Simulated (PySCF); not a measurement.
Spectrum to structure. Level of theory: TDDFT CAM-B3LYP/def2-SVPD, vertical, gas phase, core orbitals frozen in the response in PySCF 2.14.0, density-fitted response routines. Geometries: PBE0-D3(BJ)/def2-SVP, one conformer each.

```json
{"state": "S1", "E (eV)": "5.84", "f": "0.0060"}
{"state": "S2", "E (eV)": "6.80", "f": "0.0089"}
{"state": "S3", "E (eV)": "6.83", "f": "0.034"}
{"state": "S4", "E (eV)": "7.28", "f": "0.049"}
{"state": "S5", "E (eV)": "7.28", "f": "0.033"}
{"state": "S6", "E (eV)": "7.36", "f": "0.0065"}
{"state": "S7", "E (eV)": "7.65", "f": "0.021"}
{"state": "S8", "E (eV)": "7.69", "f": "0.022"}
{"state": "S9", "E (eV)": "7.79", "f": "0.018"}
{"state": "S10", "E (eV)": "7.84", "f": "0.070"}
```

Triplets computed (Tamm–Dancoff): 5.43, 6.14, 6.21, 6.26 eV.

Orbital energies (eV): HOMO-3 -10.94, HOMO-2 -10.37, HOMO-1 -9.87, HOMO -8.87, LUMO 0.29, LUMO+1 1.05, LUMO+2 1.17.

Question: Which candidate is it? All have the formula C2H8N2Si2.
A. `C=CN1[SiH2]N[SiH2]1`
B. `N#CC[SiH2][SiH2]N`
C. `[SiH3]N[Si@H](C#N)C`

Answer: B. Its S1 lies at 5.84 eV; the nearest of the others has S1 at 6.41 eV. S1 is HOMO→LUMO (92%). Löwdin shares by element: HOMO nitrogen 47% or more, silicon 28%, hydrogen 11% or more; LUMO silicon 45%, carbon 16% (atoms not listed hold the other 39%). At the same level the other candidates give, for their lowest levels:
- `C[Si@@H](C#N)N[SiH3]`: 6.41 eV (f 0.015); 6.95 eV (f 0.002); 7.10 eV (f 0.004); 7.34 eV (f 0.015); 7.47 eV (f 0.006); T1 5.77 eV; HOMO -9.40, LUMO 0.37 eV
- `C=CN1[SiH2]N[SiH2]1`: 4.83 eV (f 0.000); 5.87 eV (f 0.014); 5.95 eV (f 0.007); 6.12 eV (f 0.006); 6.16 eV (f 0.408); T1 3.97 eV; HOMO -7.36, LUMO 0.37 eV

Conformer computed: `[N:1]#[C:2][CH2:3][SiH2:4][SiH2:5][NH2:6]`: C2–C3–Si4–Si5 -59°, C3–Si4–Si5–N6 5°, H–N6–Si5–Si4 58°, H–N6–Si5–Si4 -162°.

Time and hardware: 3 timed runs behind this (TDDFT CAM-B3LYP/def2-SVPD; inputs of 14 atoms) took 65 s to 2.3 min of wall time each, on one thread of Arm Neoverse N1 or Arm Neoverse V1. The hosts were shared, so the times are rough.
